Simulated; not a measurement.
Calculated with an electronic-structure code (gas phase, PBE0-D4/def2-TZVP geometries, no zero-point term in ΔE). CCSD(T)/CBS is the MP2 limit (def2-TZVPP, def2-QZVPP) plus CCSD(T) − MP2 in def2-TZVPP, frozen cores. Double bonds are as drawn, so ΔE can hold a change between cis and trans. Functionals use def2-TZVPP. B3LYP here is the variant with VWN-RPA as its local correlation; programs differ in this. One conformer a species, not always the lowest.

Consider the redistribution: `N[SiH](F)C[SiH3]` + `N[SiH](F)/N=C/O` → `O/C=N/[SiH3]` + `N[Si@H](F)C[Si@@H](N)F`.

`N[SiH](F)C[SiH3]`:

```xyz
13

N    -0.852   -1.511    0.843
Si   -0.602    0.136    1.185
F    -1.899    0.869    1.790
C    -0.131    1.025   -0.372
Si    1.248    0.200   -1.335
H    -1.325   -1.818    0.009
H    -0.914   -2.197    1.577
H     0.426    0.226    2.247
H     0.167    2.045   -0.109
H    -1.012    1.115   -1.018
H     2.377   -0.157   -0.435
H     0.749   -1.040   -1.987
H     1.767    1.107   -2.395
```

`N[SiH](F)/N=C/O`:

Cartesian coordinates in Å:
```
N -1.416 0.926 -1.283
Si 0.183 0.524 -0.907
F 1.014 1.753 -0.279
N 0.150 -0.761 0.225
C 0.740 -0.763 1.335
O 0.709 -1.798 2.175
H -2.159 0.824 -0.613
H -1.652 1.563 -2.025
H 0.917 0.167 -2.137
H 1.339 0.049 1.760
H 0.174 -2.484 1.750
```

`O/C=N/[SiH3]`:

Cartesian coordinates in Å:
```
O -1.866 1.150 1.081
C -0.928 0.279 0.701
N -0.092 0.517 -0.204
Si 1.137 -0.578 -0.728
H -1.750 1.940 0.533
H -1.014 -0.640 1.293
H 1.099 -1.866 0.028
H 0.948 -0.860 -2.173
H 2.465 0.057 -0.531
```

`N[Si@H](F)C[Si@@H](N)F`:

Cartesian coordinates in Å:
```
N -0.515 -0.969 -1.777
Si -1.251 -0.906 -0.249
F -2.219 0.375 -0.059
C 0.006 -0.748 1.104
Si 1.264 0.596 0.847
N 0.627 1.760 -0.225
F 1.649 1.195 2.288
H 0.117 -0.235 -2.056
H -0.984 -1.387 -2.563
H -2.125 -2.097 -0.130
H 0.536 -1.700 1.214
H -0.515 -0.560 2.049
H 2.543 0.118 0.273
H -0.337 2.049 -0.146
H 1.204 2.511 -0.570
```

```tsv
level	ΔE (kJ/mol)
r2SCAN-D4	3.2
B3LYP	6.2
MP2/CBS(def2)	3.5
CCSD/CBS(def2)	5.4
```

Problem. What does CCSD(T)/CBS give? (Best estimate.)

Solution. Computed: +4.1 kJ/mol. The listed levels differ from it by -0.9, 2.1, -0.6, 1.3 kJ/mol.

Largest T1 diagnostic among the species: 0.014.

In def2-TZVPP, CCSD(T) changes the Hartree–Fock value by −7.3 kJ/mol (the triples alone add −1.3 kJ/mol) and MP2 changes it by −8.0 kJ/mol. The D4 term adds −4.4 kJ/mol with B3LYP and −2.5 kJ/mol with PBE0; it sums over pairs of atoms, weighted by their polarisabilities, and B3LYP, whose exchange is more repulsive, gets the larger term.

CCSD(T)/CBS has its own doubt, a few kJ/mol and more with outer-core shells, so smaller differences from it don't rank the levels.

Wall-clock times of runs on species here (9 to 15 atoms): PBE0-D4/def2-TZVPP single point (4 runs), 2.9 to 37 s each on 2 to 4 threads, plus one NVIDIA H100 GPU for one of the runs; r2SCAN-D4/def2-TZVPP single point (4 runs), 5.5 to 55 s each on 2 to 4 threads, plus one NVIDIA H100 GPU for one of the runs; MP2/def2-QZVPP single point (4 runs), 21 to 36 s each on 2 to 4 threads, plus one NVIDIA H100 GPU for one of the runs; PBE0-D4/def2-TZVP relaxation (4 runs), 43 s to 2.7 min each on 2 to 4 threads, plus one NVIDIA H100 GPU for one of the runs; PBE0-D4/def2-TZVP vibrational analysis, 2.1 min on 2 threads; CCSD(T)/def2-TZVPP single point (4 runs), 50 s to 5.4 min each on 2 to 4 threads, plus one NVIDIA H100 GPU for one of the runs. They ran on various AMD EPYC and Arm Neoverse processors. The hosts and some GPUs were shared with other jobs. The program was a development build.
